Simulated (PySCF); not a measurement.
C₃H₉NOSi₂.
SMILES: `C=N[Si@H]1CC[SiH2]O1`

Computed with PySCF at CAM-B3LYP/def2-SVPD, non-relativistic, on one gas-phase PBE0-D3(BJ)/def2-SVP geometry that isn't relaxed in the solvent. The solvent is an IEF-PCM continuum (van der Waals radii × 1.2), and excitations are vertical TDDFT with non-equilibrium linear response and a frozen core. Specific hydrogen bonds and non-electrostatic terms are outside this model.

Gas-phase singlets (H = HOMO, L = LUMO):

```tsv
state	E (eV)	λ (nm)	f	leading configurations
S1	4.051	306	0.000	H→L 96%
S2	6.849	181	0.045	H-1→L 66%, H→L+3 14%, H-2→L 10%
S3	6.977	178	0.040	H→L+3 70%, H-1→L 12%, H→L+2 8%
S4	7.272	170	0.013	H→L+4 35%, H→L+2 26%, H→L+5 18%
S5	7.463	166	0.017	H-3→L 24%, H-1→L+2 21%, H-2→L 11%
```

Task: What are the lowest 5 singlets in acetonitrile (ε = 35.69)?

Result: 
```
state  E (eV)  λ (nm)      f  leading configurations  change by rank (eV)
   S1   4.176     297  0.001                 H→L 95%               +0.125
   S2   6.831     182  0.088    H-1→L 78%, H-2→L 12%               -0.018
   S3   7.139     174  0.013               H→L+3 82%               +0.162
   S4   7.289     170  0.029    H→L+1 41%, H→L+5 21%               +0.017
   S5   7.480     166  0.019  H-1→L+1 38%, H-2→L 22%               +0.017
```

Task: The ground-state energy changes by -0.205 eV from gas to acetonitrile. By how much does the total energy of gas-phase S1 change?

Result: E(S1) = E(S0) + excitation energy, so it changes by -0.205 + 0.125 = -0.080 eV: it is lowered less than the ground state, which is what a blue shift means. This is the vertical state, with the slow part of the continuum still set for S0.

Task: How do the frontier levels move from gas to acetonitrile?

Result: 
```json
{"orbital": "LUMO+2", "gas (eV)": "1.36", "solvent (eV)": "1.46", "change (eV)": "+0.10"}
{"orbital": "LUMO+1", "gas (eV)": "1.27", "solvent (eV)": "1.33", "change (eV)": "+0.06"}
{"orbital": "LUMO", "gas (eV)": "0.14", "solvent (eV)": "0.22", "change (eV)": "+0.08"}
{"orbital": "HOMO", "gas (eV)": "-8.59", "solvent (eV)": "-8.63", "change (eV)": "-0.04"}
{"orbital": "HOMO-1", "gas (eV)": "-9.54", "solvent (eV)": "-9.43", "change (eV)": "+0.11"}
{"orbital": "HOMO-2", "gas (eV)": "-10.08", "solvent (eV)": "-10.00", "change (eV)": "+0.08"}
{"orbital": "HOMO-3", "gas (eV)": "-10.14", "solvent (eV)": "-10.16", "change (eV)": "-0.02"}
```

The HOMO–LUMO gap goes from 8.72 to 8.85 eV. Rows go by rank; for LUMO+1 and LUMO+2 the atom shares or the degeneracy differ between the runs, so the row needn't follow one orbital.

Hardware: one thread of an Arm Neoverse N1, shared host with 64 logical CPUs at a one-minute load of 59. Cost: 83 s wall, 1.2 GiB resident at most. This is the whole response run at CAM-B3LYP/def2-SVPD in acetonitrile, SCF included.
